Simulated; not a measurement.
mer-[Fe(H2O)3(CN)3]- (C₃H₆FeN₃O₃⁻), 16 atoms. Hardware: 4 threads of Intel Xeon 6975P-C on a shared host.

Task: How many basis functions does each of these runs have, and roughly what does it cost? PBE0-D4/def2-SVPD, charge -1 singlet, energy, from earlier orbitals; PBE-D4/def2-TZVPD, charge -1 unrestricted singlet, energy, from earlier orbitals; r2SCAN-D4/def2-TZVPD, charge 0 doublet at the geometry of the charge -1 singlet, energy, from earlier orbitals; r2SCAN0-D4/def2-TZVPD, charge -1 quintet, energy, from earlier orbitals; PBE0-D4/def2-TZVPD, charge -1 triplet, energy, from earlier orbitals; PBE with 40 % exact exchange/def2-SVPD, charge -1 singlet, energy, from earlier orbitals; PBE-D4/def2-TZVPD, charge -1 singlet, energy and forces, from earlier orbitals; PBE-D4/def2-SVPD, charge -1 singlet, energy, from earlier orbitals; PBE-D4/def2-SVP, charge -1 triplet, energy with a search over starts; PBE0-D4/def2-TZVPD, charge -1 singlet, energy, from earlier orbitals; r2SCAN-D4/def2-TZVPD, charge -1 triplet, energy, from earlier orbitals; PBE0-D4/def2-SVPD, charge -1 triplet, relaxation, 21 steps.

Result: Other jobs shared the machine, so times can vary by a factor of up to 3. A dash marks memory too small to be measured apart from the calling script's.

```csv
run,functions,fitting or Cholesky vectors,wall time,peak host memory (GiB)
"PBE-D4/def2-SVPD, charge -1 singlet, energy, from earlier orbitals",271,2355,2.9 s,–
"PBE0-D4/def2-SVPD, charge -1 singlet, energy, from earlier orbitals",271,2423,5.5 s,1.4
"PBE-D4/def2-TZVPD, charge -1 singlet, energy and forces, from earlier orbitals",444,2379,6 s,1.2
"PBE with 40 % exact exchange/def2-SVPD, charge -1 singlet, energy, from earlier orbitals",271,2614,7 s,1.4
"PBE0-D4/def2-TZVPD, charge -1 singlet, energy, from earlier orbitals",444,2459,13 s,2.2
"PBE-D4/def2-SVP, charge -1 triplet, energy with a search over starts",187,2147,14 s,–
"PBE-D4/def2-TZVPD, charge -1 unrestricted singlet, energy, from earlier orbitals",444,2379,30 s,3.1
"r2SCAN-D4/def2-TZVPD, charge -1 triplet, energy, from earlier orbitals",444,2379,47 s,3.2
"r2SCAN-D4/def2-TZVPD, charge 0 doublet at the geometry of the charge -1 singlet, energy, from earlier orbitals",444,2379,67 s,3.3
"PBE0-D4/def2-TZVPD, charge -1 triplet, energy, from earlier orbitals",444,2459,2.2 min,3
"r2SCAN0-D4/def2-TZVPD, charge -1 quintet, energy, from earlier orbitals",444,2459,2.4 min,3.1
"PBE0-D4/def2-SVPD, charge -1 triplet, relaxation, 21 steps",271,2423,4.6 min,1.8
```
